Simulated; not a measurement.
The numbers below are computed, except where a source is named.
All-electron atom: Ho IV in [Xe] 4f10. Code: a radial shooting solver on a logarithmic mesh with Libxc functionals. Model: scalar-relativistic Kohn-Sham, BLYP, spin-polarised, spherical densities, point nucleus; open shells are filled with parallel spins first (spin-orbit coupling, left out, can overturn this in heavy ions).

Local quantities along the radius. ELF = 1/(1 + alpha^2) is the electron localisation function; alpha = (tau - tau_W)/tau_unif compares the Pauli kinetic energy density with that of the uniform gas (summed over spins). tau is taken from the large components.

```
   r/bohr * ELF (the largest magnitude, 0.999, reaches the edge; | marks zero)
0.0007495 |                                                      *
0.0009916 |                                                      *
 0.001302 |                                                      *
 0.001722 |                                                      *
 0.002279 |                                                      *
 0.003015 |                                                      *
 0.003957 |                                                      *
 0.005236 |                                                      *
 0.006928 |                                                      *
 0.009167 |                                                     *
  0.01203 |                                                    *
  0.01592 |                                              *
  0.02106 |                               *
  0.02765 |                  *
  0.03658 |                    *
  0.04841 |                                  *
  0.06405 |                                        *
  0.08407 |                                *
   0.1112 |                  *
   0.1472 |                           *
   0.1947 |                                       *
   0.2556 |                             *
   0.3382 |            *
   0.4475 |                                 *
   0.5921 |                                     *
   0.7771 |                       *
    1.028 |                   *
    1.361 |                                *
    1.786 |                               *
    2.363 |             *
    3.126 |*
    4.137 *
```

On this mesh the ELF has minima near r = 0.032, 0.11, 0.34, 0.90 bohr, which separate the shells, and maxima near 0.064 (0.74), 0.19 (0.74), 0.51 (0.72), 1.6 (0.63).

Cost: the calculation behind this took 0.3 s on one thread of Arm Neoverse V1. The host was shared with other jobs.
